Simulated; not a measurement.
Consider the formal exchange of groups at the Si–N bond: `O[SiH](O)N[SiH](Cl)Cl` + `CF` → `O[SiH](O)CF` + `N[SiH](Cl)Cl`.

Isolated molecules relaxed with PBE0-D4/def2-TZVP; ΔE leaves out vibrations. CCSD(T)/CBS adds triple-zeta CCSD(T) − MP2 to the extrapolated MP2 energy (def2 sets, frozen cores). This one scheme is used for every species. DFT in def2-TZVPP. B3LYP here is the variant with VWN-RPA as its local correlation; programs differ in this. Each species was taken in one conformer, which may not be the lowest.

`O[SiH](O)N[SiH](Cl)Cl`:

Z-matrix (Å, degrees):
```
Si
O 1 1.638
N 1 1.726 2 115.2
O 1 1.633 2 106.2 3 114.7
H 1 1.479 2 109.3 3 -122.3
H 2 0.959 1 117.6 3 70.6
Si 3 1.694 1 129.2 2 -76.2
H 3 1.013 1 114.1 2 95.2
H 4 0.958 1 116.6 2 28.4
Cl 7 2.044 3 110.2 1 135.8
Cl 7 2.054 3 107.2 1 16.0
H 7 1.472 3 116.2 1 -103.1
```

`CF`:

```xyz
5

C    -0.053    0.016   -0.025
F     1.147   -0.349    0.542
H    -0.116   -0.404   -1.031
H    -0.108    1.106   -0.074
H    -0.870   -0.369    0.589
```

`O[SiH](O)CF`:

Cartesian coordinates in Å:
```
O 0.055 -1.714 0.472
Si 0.684 -0.249 0.088
O 1.291 0.455 1.432
C -0.725 0.771 -0.655
F -1.435 -0.047 -1.546
H -0.666 -2.022 -0.082
H 1.819 -0.346 -0.855
H 0.783 0.385 2.242
H -0.377 1.650 -1.208
H -1.428 1.116 0.112
```

`N[SiH](Cl)Cl`:

Z-matrix (Å, degrees):
```
Si
Cl 1 2.041
Cl 1 2.056 2 107.0
N 1 1.692 2 107.5 3 124.1
H 1 1.472 2 110.9 3 -115.5
H 4 1.007 1 120.6 2 -43.0
H 4 1.008 1 120.1 2 169.5
```

Q: Is it downhill or uphill in electronic energy at CCSD(T)/CBS, and by how much? (An estimate is asked.)

A: The calculation gave: Uphill: ΔE = +99.5 kJ/mol.

Q: What do these levels give: r2SCAN-D4, PBE0-D4, PBE, r2SCAN, B3LYP, HF/def2-TZVPP, CCSD/def2-TZVPP, CCSD(T)/def2-TZVPP, HF/def2-QZVPP, SCS-MP2/def2-QZVPP, MP2/CBS(def2), CCSD/CBS(def2)? (An estimate is asked.)

A: the program gave: r2SCAN-D4 95.9, PBE0-D4 94.7, PBE 81.8, r2SCAN 93.8, B3LYP 88.1, HF/def2-TZVPP 102.7, CCSD/def2-TZVPP 100.6, CCSD(T)/def2-TZVPP 100.7, HF/def2-QZVPP 103.6, SCS-MP2/def2-QZVPP 102.5, MP2/CBS(def2) 103.5, CCSD/CBS(def2) 99.4 kJ/mol.

Largest T1 diagnostic among the species: 0.011.

From PBE to PBE0 (25 % exact exchange), in def2-TZVPP and without D4, ΔE moves by +7.0 kJ/mol. The D4 term adds +10.0 kJ/mol with B3LYP and +5.9 kJ/mol with PBE0; it sums over pairs of atoms, weighted by their polarisabilities, and B3LYP, whose exchange is more repulsive, gets the larger term.

Wall times of runs on species here (5 to 12 atoms): PBE0-D4/def2-TZVPP single point (4 runs), 0.55 to 4.7 s each on 2 to 4 threads, plus one NVIDIA H100 GPU for one of the runs; CCSD(T)/def2-TZVPP single point (4 runs), 1.5 s to 2.2 min each on 2 to 4 threads, plus one NVIDIA H100 GPU for 2 of the runs; CCSD(T)/def2-QZVPP single point, 16 s on 2 threads; PBE0-D4/def2-TZVP vibrational analysis (2 runs), 7.5 to 90 s each on 2 threads. They ran on AMD EPYC 7R13 or Arm Neoverse V1 (where recorded). Some hosts and some GPUs were shared, so the times are rough. The program was a development build.
